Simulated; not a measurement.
Values are calculated unless marked as measured or tabulated.
Species: the iridium ion Ir4+. Configuration: [Xe] 4f14 5d5.

Level of theory: scalar-relativistic Kohn-Sham, PBEsol, spin-unpolarised, spherical densities, finite nucleus; Fermi nuclear charge, rms radius 5.4032 fm (a radial shooting solver on a logarithmic mesh with Libxc functionals).

Energy parts (Ry):
| part | energy |
|---|---|
| total | -35630.6535 |
| kinetic | 39592.4885 |
| electron-nucleus | -88156.5397 |
| Hartree | 13612.3600 |
| exchange-correlation | -678.9622 |

Orbitals (lengths in bohr, moments of r in powers of bohr; <r^-3> diverges for s and p1/2; r(max) is where P^2 peaks):
| orbital | occ. | eigenvalue (Ry) | <r^-3> | <r^4> | r(max) | <1/r> |
|---|---|---|---|---|---|---|
| 1s | 2 | -5594.775 | - | 4.816e-07 | 0.01083 | 92.12 |
| 2s | 2 | -981.7046 | - | 0.00007131 | 0.06232 | 21.58 |
| 2p | 6 | -853.6906 | 23030 | 0.00005704 | 0.05138 | 19.36 |
| 3s | 2 | -232.2739 | - | 0.002595 | 0.1757 | 7.999 |
| 3p | 6 | -194.8230 | 5215 | 0.002825 | 0.1745 | 7.336 |
| 3d | 10 | -153.5055 | 657.4 | 0.002174 | 0.1421 | 6.917 |
| 4s | 2 | -52.26324 | - | 0.05927 | 0.3973 | 3.418 |
| 4p | 6 | -39.97336 | 1238 | 0.07910 | 0.4175 | 3.095 |
| 4d | 10 | -24.85952 | 135.3 | 0.1119 | 0.4263 | 2.766 |
| 4f | 14 | -8.05332 | 25.06 | 0.2580 | 0.3947 | 2.319 |
| 5s | 2 | -10.63777 | - | 1.622 | 0.8890 | 1.386 |
| 5p | 6 | -7.41643 | 205.1 | 2.923 | 0.9984 | 1.184 |
| 5d | 5 | -3.71088 | 13.97 | 10.12 | 1.250 | 0.8718 |

The highest occupied level is 5d at -50.489 eV. The electron density at the nucleus is 1.945e+06 e/bohr^3 (large components only). Summed over all electrons, <r^2> = 33.12 bohr^2, which gives a Langevin (diamagnetic) susceptibility term of -26.2 x 10^-6 cm^3/mol. The density falls to 0.001 e/bohr^3 at r = 3.16 bohr. For comparison, the ionisation energy in NIST's Atomic Spectra Database is 57 eV (theoretical). In exact Kohn-Sham theory the highest level is minus the ionisation energy, but local and semilocal functionals leave it too shallow, through self-interaction and a potential that decays too fast; potentials with the right tail come closer.

Beside tabulated values, note that spin-unpolarised runs miss the spin-polarisation part of the exchange energy of open shells.

Run time: the run behind this needed 0.13 s on one thread (processor not recorded).
